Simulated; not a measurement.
Spin states of GeH4, started from a rough parent molecule geometry. Each multiplicity (1, 3) was relaxed separately from this start (or a copy with other small noise):

```xyz
5

Ge    -0.0139    -0.0286    -0.0079
H     -0.5965    -0.8205    -1.0667
H      0.5508    -0.8630     1.0727
H     -1.0168     0.8897     0.5719
H      1.0764     0.8224    -0.5701
```

Charge 0. Energies are electronic, without zero-point terms. Runs at multiplicity 5 are not shown (unconverged, doubtful or too high), so this orders the listed states alone. The multiplicity alone is fixed; the spatial state is the one that the search reached.

Results with PBE/def2-TZVP (unrestricted):

```json
[
 {"state": "singlet", "ΔE (kcal/mol)": "0.0", "<S²>": "0.00", "point group": "Td", "bonding": "same bonds, tetrahedral", "Hessian": "minimum"},
 {"state": "triplet", "ΔE (kcal/mol)": "85.8", "<S²>": "2.00", "point group": "C1", "bonding": "separated GeH3 + H (closest contact H···H 3.4 Å), [GeH3].[H]", "Hessian": "minimum of the loosely bound pieces"}
]
```

- singlet: distances Ge1–H2 1.544 Å, Ge1–H3 1.544 Å, Ge1–H4 1.544 Å, Ge1–H5 1.544 Å; angles at Ge1 109, 109, 109, 109, 109, 109°.
- triplet: distances Ge1–H2 1.552 Å, Ge1–H4 1.551 Å, Ge1–H5 1.551 Å; angles at Ge1 111, 111, 111°.

triplet: Which piece holds the spin is not read from the run.
triplet: Distances between the pieces and their soft modes are only loosely converged.
